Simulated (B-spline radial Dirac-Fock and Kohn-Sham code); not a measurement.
**Magnetic form factor of the 5d shell of Np²¹⁺**

System: neptunium as Np²¹⁺ in the configuration [Xe] 4f14 5d4.

These are calculated numbers from an atomic code on a B-spline grid; the model is Dirac-Fock densities. ⟨j_K⟩ is the integral of the 5d radial density with the spherical Bessel function j_K(4πsr), s = sin θ/λ.

| s (Å⁻¹) | ⟨j0⟩ | ⟨j2⟩ | ⟨j4⟩ |
| --- | --- | --- | --- |
| 0 | 1.0000 | 0.0000 | 0.0000 |
| 0.05 | 0.9878 | 0.0049 | 0.0000 |
| 0.06 | 0.9825 | 0.0070 | 0.0000 |
| 0.08 | 0.9691 | 0.0123 | 0.0001 |
| 0.09 | 0.9611 | 0.0155 | 0.0001 |
| 0.12 | 0.9316 | 0.0270 | 0.0003 |
| 0.15 | 0.8949 | 0.0412 | 0.0006 |
| 0.18 | 0.8517 | 0.0576 | 0.0012 |
| 0.23 | 0.7677 | 0.0886 | 0.0031 |
| 0.28 | 0.6727 | 0.1218 | 0.0065 |
| 0.35 | 0.5309 | 0.1672 | 0.0143 |
| 0.43 | 0.3712 | 0.2102 | 0.0281 |
| 0.54 | 0.1834 | 0.2419 | 0.0546 |
| 0.67 | 0.0363 | 0.2327 | 0.0904 |
| 0.83 | -0.0329 | 0.1698 | 0.1250 |
| 1.04 | -0.0115 | 0.0676 | 0.1319 |
| 1.29 | 0.0404 | -0.0022 | 0.0901 |
| 1.6 | 0.0490 | -0.0051 | 0.0269 |

Radial moments of the shell: ⟨r²⟩ = 0.6633, ⟨r⁴⟩ = 0.6159, ⟨r⁶⟩ = 0.7385 in powers of bohr.
